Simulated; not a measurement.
Compare A (`C=[C](S)[GeH3]`) with its isomer B (`S=C[CH2][GeH3]`).

Computed with an electronic-structure code on PBE0-D4/def2-TZVP structures; ΔE is electronic, products minus reactants. CBS: MP2 limit from def2 TZ/QZ plus the TZ coupled-cluster correction, frozen cores. Functionals use def2-TZVPP. For Ge outer-core shells are correlated without core-valence functions, which leaves a few kJ/mol of doubt a bond. Scalar relativity is left out up to krypton. One conformer a species, not always the lowest.

Which is lower in electronic energy at CCSD(T)/CBS, and by how much? (An estimate is asked.)

The calculation gave: B, by 12.4 kJ/mol.

Give E(B) − E(A) in kJ/mol with ωB97M-V, HF/def2-TZVPP, CCSD/def2-TZVPP, MP2/def2-TZVPP, CCSD(T)/def2-TZVPP, PBE0-D4, B2PLYP. (Best estimate.)

The program gave: ωB97M-V -11.9, HF/def2-TZVPP -10.6, CCSD/def2-TZVPP -12.3, MP2/def2-TZVPP -16.2, CCSD(T)/def2-TZVPP -13.8, PBE0-D4 -13.6, B2PLYP -16.1. None reverses the order clearly.

Largest T1 diagnostic: 0.015.

In def2-TZVPP, CCSD(T) changes the Hartree–Fock value by −3.3 kJ/mol (the triples alone add −1.6 kJ/mol) and MP2 changes it by −5.6 kJ/mol.

Wall times of runs on species here (10 atoms): PBE0-D4/def2-TZVPP single point (2 runs), 2.9 to 5.5 s each; CCSD(T)/def2-TZVPP single point (2 runs), 2.1 to 3.7 min each. They ran on 4 threads of Arm Neoverse N1 or Arm Neoverse V2. The hosts were shared, and the program was a development build.
